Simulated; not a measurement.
The cluster C23⁻. Total charge -1; doublet. Geometry r2SCAN-D4/def2-SVP.

Cartesian coordinates in Å:
```
C 0.042 -0.195 -0.053
C -1.795 5.237 -2.191
C 0.390 8.265 -1.943
C 1.628 -12.301 4.165
C -0.601 8.858 -2.501
C 0.837 -6.276 1.998
C -0.273 2.253 -0.816
C 1.309 -9.871 3.285
C 0.384 5.777 -1.379
C -1.817 8.537 -2.953
C -0.594 4.760 -1.564
C 1.471 -11.102 3.730
C 0.520 -3.860 1.159
C 0.359 -2.629 0.743
C -0.424 3.446 -1.175
C -2.580 7.514 -3.045
C 1.154 -8.687 2.857
C 0.202 -1.434 0.348
C 0.676 -5.051 1.569
C -2.399 6.220 -2.675
C -0.113 1.001 -0.430
C 0.993 -7.464 2.420
C 0.632 7.001 -1.550
```

Single mean-field runs in def2-TZVP are fitted with def2-universal-jkfit. At r2SCAN-D4/def2-TZVP, PBE0-D4/def2-SVP, PBE0-D4/def2-TZVP the charge -1 doublet is spin-contaminated (final ⟨S²⟩ up to 1.61, 0.75 for a pure state). Another isomer (doublet) lies 1.59 eV lower at PBE0-D4/def2-TZVP; other spin states weren't run for this one.

(1) Estimate the α-spin orbital energies around the gap (eV) with PBE-D4/def2-SVP, PBE-D4/def2-TZVP, r2SCAN-D4/def2-TZVP, PBE0-D4/def2-SVP, PBE0-D4/def2-TZVP.

Results:

(1) 
```csv
orbital,PBE-D4/def2-SVP,PBE-D4/def2-TZVP,r2SCAN-D4/def2-TZVP,PBE0-D4/def2-SVP,PBE0-D4/def2-TZVP
HOMO−5,-3.55,-3.85,-4.23,-5.14,-5.21
HOMO−4,-3.55,-3.69,-3.92,-4.61,-4.67
HOMO−3,-3.36,-3.51,-3.72,-4.49,-4.54
HOMO−2,-3.12,-3.27,-3.72,-4.37,-4.45
HOMO−1,-2.94,-3.08,-3.21,-3.71,-3.79
HOMO,-2.83,-2.97,-3.11,-3.62,-3.70
LUMO,-1.78,-1.96,-1.61,-1.08,-1.15
LUMO+1,-1.50,-1.63,-1.57,-1.05,-1.13
LUMO+2,-1.47,-1.61,-1.41,-0.80,-0.92
LUMO+3,-0.67,-0.93,-0.61,0.36,0.14
LUMO+4,-0.23,-0.37,-0.28,0.37,0.27
LUMO+5,0.03,-0.11,0.04,0.76,0.67
β HOMO,-2.92,-3.06,-3.22,-3.73,-3.80
β LUMO,-2.60,-2.73,-2.69,-2.31,-2.37
```

Wall time of the runs with 23 atoms in the input: PBE-D4/def2-SVP single point, 5.5 s; PBE0-D4/def2-SVP single point, 6 s; PBE0-D4/def2-TZVP single point, 7 s; r2SCAN-D4/def2-TZVP single point, 9.1 s; PBE-D4/def2-TZVP single point, 13 s. They ran on one NVIDIA H100 GPU, with 2 threads of AMD EPYC 7R13. Launch command: `dft run in.yaml --threads 2 --pin off --events-out ev --progress --plain --max-ram 22528MiB --backend cuda --devices 0, --max-vram 18GiB`. This isn't a like-for-like benchmark. The hosts and some GPUs were shared, and the program was a development build.
